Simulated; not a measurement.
System: sum formula MoOCl₃, net charge 0, doublet state. The spin state was set by rule; other spins were not relaxed. 
Structure (B3LYP-D3(BJ)/def2-TZVP minimum search):
```
Mo
O 1 1.6600
Cl 1 2.2622 2 104.28
Cl 1 2.2628 2 115.33 3 112.15
Cl 1 2.2628 2 115.33 3 -112.15
```
Charge 0, spin multiplicity 2.

Basis-set convergence of Hartree-Fock and MP2 correlation energies (hartree) with the program. Cores are frozen in the correlated levels unless marked. Open shells are spin-unrestricted. No spin-orbit coupling. The frozen core is the preceding noble-gas configuration, with the filled d and f shells of earlier blocks. In def2 rows, elements after Kr have scalar-relativistic effective core potentials.

```tsv
basis	functions	E(HF)	E(corr, MP2)
def2-SVP	99	-1520.51822	-0.81062
def2-TZVPP	213	___	___
```

Q: Fill in the missing entries.

A: 
- def2-TZVPP, E(HF): -1521.12404
- def2-TZVPP, E(corr, MP2): -1.06895
